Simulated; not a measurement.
The ruthenium ion Ru4+, 40 electrons, occupied as [Kr] 4d4.

Calculated with a radial shooting solver on a logarithmic mesh with Libxc functionals: Dirac Kohn-Sham, OLYP, spin-unpolarised, spherical densities, point nucleus; open shells fill j = l - 1/2 first.

Energy parts (hartree):
| part | energy |
|---|---|
| total | -4529.72157 |
| kinetic | 4714.16002 |
| electron-nucleus | -10881.96934 |
| Hartree | 1772.05250 |
| exchange-correlation | -133.96476 |

Orbitals (lengths in bohr, moments of r in powers of bohr):
orbital  occ.  eigenvalue (hartree)      <r^4>
1s1/2       2             -807.6221  5.912e-06
2s1/2       2             -117.8751   0.001074
2p1/2       2             -109.0788  0.0007075
2p3/2       4             -104.2689  0.0008010
3s1/2       2             -22.36531    0.05289
3p1/2       2             -18.95330    0.05365
3p3/2       4             -18.13484    0.05937
3d3/2       4             -12.10469    0.05775
3d5/2       6             -11.94467    0.05966
4s1/2       2              -4.67465      1.912
4p1/2       2              -3.63807      2.654
4p3/2       4              -3.50638      2.920
4d3/2       4              -1.91850      7.943
4d5/2       0              -1.90151      8.187

The highest occupied level is 4d3/2 at -52.205 eV. The density falls to 0.001 e/bohr^3 at r = 3.01 bohr. Summed over all electrons, <r^2> = 22.48 bohr^2, which gives a Langevin (diamagnetic) susceptibility term of -17.8 x 10^-6 cm^3/mol.

Cost: the calculation behind this needed 0.11 s on one thread (processor not recorded).
